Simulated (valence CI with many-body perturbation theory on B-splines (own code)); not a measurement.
**Level structure of Cn⁷⁹⁺**

Level of theory: configuration interaction combined with many-body perturbation theory (CI+MBPT): five valence electrons over a frozen Dirac-Fock core [Ar] 3d10, radial functions for each j: 9 s, 9 p, 8 d, 6 f, 3 g, 1 h, with the one-electron correlation potential Σ1 (screened to all orders), the two-electron term Σ2, the three-electron term Σ3, Breit, model QED; selected single and double excitations, second order for the rest, scaled by the run's own slope (own B-spline code, finite nucleus).

No measured spectrum was set against this ion. As an estimate, large intervals hold to a few tenths of a per cent, small ones and those within an open d or f shell to about a per cent. Among the levels kept, up to 710 cm⁻¹ of a level comes from second order outside the variational space, and about a tenth of that is noise between levels of different J, which matters for small intervals. The start configuration was taken from a lighter ion of the sequence.

Levels 1 to 33 of 33, with energies above the lowest level, (4s^2 4p1/2^2 4p3/2) J=3/2. "Leading %" is the weight of the configuration and term that name the level; weights of strongly mixed levels are sums over their largest components and can fall short, so below about 35 % the name and the second component can differ from the true leading terms, or belong to a minority configuration. In the jj column 3d3/2^4 stands for four electrons in 3d with j = 3/2. Lifetimes count E1, E2, E3, M1 and M2 decay at the calculated energies, and are blank where another channel may lead or the interval is too uncertain; long ones can be off by a factor of two.

| No. | Configuration | Term | J | E (eV) | Leading % | Leading jj | Second component | Lifetime |
| --- | --- | --- | --- | --- | --- | --- | --- | --- |
| 1 | 4s2.4p3 | 2P° | 3/2 | 0.0 | 49 | 4s^2 4p1/2^2 4p3/2 (100 %) | 28 % 4s2.4p3 2D° |  |
| 2 | 4s2.4p2.4d | 2D | 3/2 | 298.9 | 43 | 4s^2 4p1/2^2 4d3/2 (100 %) | 32 % 4s2.4p2.4d 4F | 12.8 ps |
| 3 | 4s2.4p2.4d | 2D | 5/2 | 482.9 | 37 | 4s^2 4p1/2^2 4d5/2 (100 %) | 18 % 4s2.4p2.4d 4D | 463 fs |
| 4 | 4s2.4p2.4f | 2F° | 5/2 | 800.5 | 42 | 4s^2 4p1/2^2 4f5/2 (100 %) | 29 % 4s2.4p2.4f 4G° | 600 fs |
| 5 | 4s2.4p2.4f | 2F° | 7/2 | 859.9 | 38 | 4s^2 4p1/2^2 4f7/2 (100 %) | 17 % 4s2.4p2.4f 4F° | 1.33 ps |
| 6 | 4s2.4p3 | 4S° | 3/2 | 938.4 | 55 | 4s^2 4p1/2 4p3/2^2 (100 %) | 44 % 4s2.4p3 2D° | 139 ps |
| 7 | 4s2.4p3 | 2D° | 5/2 | 947.2 | 100 | 4s^2 4p1/2 4p3/2^2 (100 %) |  | 48.5 ps |
| 8 | 4s2.4p3 | 2P° | 1/2 | 959.6 | 100 | 4s^2 4p1/2 4p3/2^2 (100 %) |  | 198 ps |
| 9 | 4s.4p4 | 4P | 5/2 | 1151.6 | 66 | 4s 4p1/2^2 4p3/2^2 (98 %) | 31 % 4s.4p4 2D | 183 fs |
| 10 | 4s.4p4 | 2S | 1/2 | 1179.0 | 62 | 4s 4p1/2^2 4p3/2^2 (94 %) | 22 % 4s.4p4 4P | 72.6 fs |
| 11 | 4s.4p4 | 2P | 3/2 | 1180.4 | 48 | 4s 4p1/2^2 4p3/2^2 (90 %) | 31 % 4s.4p4 2D | 39.3 fs |
| 12 | 4s2.4p2.4d | 4F | 5/2 | 1234.5 | 46 | 4s^2 4p1/2 4p3/2 4d3/2 (99 %) | 44 % 4s2.4p2.4d 2F | 16.7 ps |
| 13 | 4s2.4p2.4d | 4F | 3/2 | 1236.6 | 40 | 4s^2 4p1/2 4p3/2 4d3/2 (98 %) | 26 % 4s2.4p2.4d 4D | 431 fs |
| 14 | 4s2.4p2.4d | 4D | 1/2 | 1236.7 | 80 | 4s^2 4p1/2 4p3/2 4d3/2 (99 %) | 13 % 4s2.4p2.4d 2P | 17.1 ps |
| 15 | 4s2.4p2.4d | 2G | 7/2 | 1244.3 | 57 | 4s^2 4p1/2 4p3/2 4d3/2 (99 %) | 25 % 4s2.4p2.4d 2F | 53.3 ps |
| 16 | 4s2.4p2.4d | 2D | 5/2 | 1271.3 | 38 | 4s^2 4p1/2 4p3/2 4d3/2 (98 %) | 24 % 4s2.4p2.4d 2F | 21.8 fs |
| 17 | 4s2.4p2.4d | 2D | 3/2 | 1275.7 | 36 | 4s^2 4p1/2 4p3/2 4d3/2 (91 %) | 26 % 4s2.4p2.4d 2P | 14.6 fs |
| 18 | 4s2.4p2.4d | 2P | 1/2 | 1277.0 | 40 | 4s^2 4p1/2 4p3/2 4d3/2 (96 %) | 32 % 4s2.4p2.4d 4P | 18.7 fs |
| 19 | 4s2.4p2.4d | 4D | 7/2 | 1404.4 | 49 | 4s^2 4p1/2 4p3/2 4d5/2 (100 %) | 36 % 4s2.4p2.4d 4F | 118 ps |
| 20 | 4s2.4p2.4d | 2G | 9/2 | 1414.5 | 65 | 4s^2 4p1/2 4p3/2 4d5/2 (100 %) | 34 % 4s2.4p2.4d 4F | 474 ps |
| 21 | 4s2.4p2.4d | 2P | 3/2 | 1417.6 | 48 | 4s^2 4p1/2 4p3/2 4d5/2 (99 %) | 22 % 4s2.4p2.4d 4P | 619 fs |
| 22 | 4s2.4p2.4d | 2F | 5/2 | 1421.0 | 39 | 4s^2 4p1/2 4p3/2 4d5/2 (99 %) | 26 % 4s2.4p2.4d 2D | 651 fs |
| 23 | 4s2.4p2.4d | 4P | 5/2 | 1436.3 | 42 | 4s^2 4p1/2 4p3/2 4d5/2 (98 %) | 36 % 4s2.4p2.4d 2D | 225 fs |
| 24 | 4s2.4p2.4d | 2F | 7/2 | 1440.0 | 69 | 4s^2 4p1/2 4p3/2 4d5/2 (99 %) | 18 % 4s2.4p2.4d 4F | 265 fs |
| 25 | 4s2.4p2.4d | 2D | 3/2 | 1444.7 | 60 | 4s^2 4p1/2 4p3/2 4d5/2 (99 %) | 23 % 4s2.4p2.4d 2P | 394 fs |
| 26 | 4s2.4p2.4d | 2P | 1/2 | 1446.5 | 55 | 4s^2 4p1/2 4p3/2 4d5/2 (99 %) | 38 % 4s2.4p2.4d 2S | 329 fs |
| 27 | 4s.4p3.4d | 4D° | 5/2 | 1447.1 | 29 | 4s 4p1/2^2 4p3/2 4d3/2 (99 %) | 16 % 4s.4p3.4d 6D° | 3.77 ps |
| 28 | 4s.4p3.4d | 4D° | 3/2 | 1447.9 | 30 | 4s 4p1/2^2 4p3/2 4d3/2 (98 %) | 19 % 4s.4p3.4d 6D° | 836 fs |
| 29 | 4s.4p3.4d | 4P° | 1/2 | 1448.8 | 48 | 4s 4p1/2^2 4p3/2 4d3/2 (99 %) | 24 % 4s.4p3.4d 6D° | 5.88 ps |
| 30 | 4s.4p3.4d | 2F° | 7/2 | 1457.1 | 27 | 4s 4p1/2^2 4p3/2 4d3/2 (98 %) | 22 % 4s.4p3.4d 4F° | 4.00 ps |
| 31 | 4s.4p3.4d | 2D° | 3/2 | 1473.3 | 35 | 4s 4p1/2^2 4p3/2 4d3/2 (93 %) | 14 % 4s.4p3.4d 4D° | 71.4 fs |
| 32 | 4s.4p3.4d | 2F° | 5/2 | 1480.6 | 36 | 4s 4p1/2^2 4p3/2 4d3/2 (96 %) | 20 % 4s.4p3.4d 4G° | 36.6 fs |
| 33 | 4s.4p3.4d | 4D° | 1/2 | 1482.3 | 44 | 4s 4p1/2^2 4p3/2 4d3/2 (95 %) | 30 % 4s.4p3.4d 2P° | 44.7 fs |

The ionisation energy to 4s2.4p2 3P_0 of the next ion comes out as 6594.1 eV. All 33 levels together are meant to be complete up to 1532.3 eV.

Cost: the run behind this took 65 s (wall time) on one thread of Arm Neoverse V1. The host was shared, so the time is rough.
